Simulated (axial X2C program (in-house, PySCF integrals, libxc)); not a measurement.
# How long does NaFr take?

A bond scan computed with an in-house all-electron X2C program for linear molecules (integrals from PySCF). Basis: Fr dyall-cv3z [16s18p12d6f1g], Na dyall-cv3z [9s8p5d2f] (cores contracted in-house).

Input file and command:
```json
{"zs": [87, 11], "q": 0, "bas": ["dyall-cv3z", "dyall-cv3z"], "levels": ["PBE0", "HF", "r2SCAN"], "cc": true, "r0": 3.78, "thr": -1.0, "nmax": 90, "npts": 10, "nst": 2, "ntry": 6}
```
```bash
python so2c.py task.json out
```

Keys: zs atomic numbers; q charge; bas basis sets; levels methods; cc coupled cluster on or off; r0 starting distance in Å; thr threshold in hartree for freezing inner shells (an s shell follows its p shell); nmax most natural virtual spinors; npts points on the curve; nst determinants followed; ntry starts of the search. HF also brings MP2.

Hardware: 1 thread of Arm Neoverse V1, with other jobs on the host.

Wall time of one point of each curve, integrals apart:

```tsv
Hamiltonian	level	points	seconds a point
spin-free	PBE0	10	0.56
spin-free	HF	10	0.36
spin-free	CCSD(T) (10 electrons, 88 virtuals)	7	3.3
spin-free	r2SCAN	10	0.71
2c	PBE0	10	0.86
2c	HF	10	0.71
2c	CCSD(T) (10 electrons, 90 virtuals)	7	4.1
2c	r2SCAN	10	0.76
```

The rest:

Search with its distance optimisation 52 s, atoms 8.7 s, whole task 180 s. Coupled cluster runs on the points near the minimum only. The program drops outer points, and coupled cluster, when its time limit (not in the input) nears; MP2, further determinants and curves that did not converge are not in the table.
